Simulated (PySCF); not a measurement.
Here is a job for PySCF.
```python
from pyscf import gto, scf, mcscf
import numpy

mol = gto.Mole()
mol.atom = '''
    Se    0.60182407    0.12008912    0.98119728
    Se   -0.48904032    1.94334013    0.10332819
    H     0.65607193    2.51283872   -0.59324283
    Si   -0.01440783   -1.51149922   -0.63160370
    C    -1.91617259   -1.65464660   -0.58588746
    C     0.86538855   -3.09803839   -0.05970761
    C     0.60273597   -0.89733025   -2.33014137
    H    -2.28126400   -2.32722282   -1.35549727
    H    -2.25792758   -2.02631443    0.37625646
    H    -2.37683333   -0.68269788   -0.74515800
    H     0.56712356   -3.36847723    0.94857662
    H     1.94349787   -2.97118969   -0.06196609
    H     0.62274427   -3.92631215   -0.71640059
    H     1.68212985   -0.77282967   -2.33507142
    H     0.15738853    0.06324914   -2.57628686
    H     0.34241942   -1.59655776   -3.11820578
'''
mol.basis = 'sto-3g'
mol.verbose = 3
mol.build()

mf = scf.RHF(mol)
mf.kernel()
mc = mcscf.CASSCF(mf, 6, 6)
mc.fix_spin_(ss=0.0)
mc.kernel()
occ = numpy.linalg.eigvalsh(mc.fcisolver.make_rdm1(mc.ci, mc.ncas, mc.nelecas))[::-1]
ss = mc.fcisolver.spin_square(mc.ci, mc.ncas, mc.nelecas)[0]
print('natural occupations', occ.round(4), ' <S^2>', round(ss, 4))
```

Task: Give the nuclear repulsion energy at the level CASSCF(6,6)/STO-3G in PySCF.

Result: 878.0247 Eh

Task: Predict the SCF-reference HOMO-LUMO gap from CASSCF(6,6)/STO-3G.

Result: 13.89 eV

Task: Estimate the total energy that CASSCF(6,6)/STO-3G returns for this input.

Result: -5150.9144 Eh

Task: What is the computed SCF-reference dipole moment (CASSCF(6,6)/STO-3G)?

Result: 3.01 D

Task: Give the SCF-reference Mulliken (on the basis functions themselves) charges in atom order at the level CASSCF(6,6)/STO-3G.

Result: Se1 -0.23, Se2 -0.03, H3 -0.01, Si4 0.82, C5 -0.36, C6 -0.36, C7 -0.36, H8 0.06, H9 0.06, H10 0.06, H11 0.06, H12 0.06, H13 0.06, H14 0.06, H15 0.06, H16 0.06

Task: What is the computed number of basis functions (CASSCF(6,6)/STO-3G)?

Result: 70

Task: Roughly what does it cost on one core?

Result: very roughly 29 core-seconds.
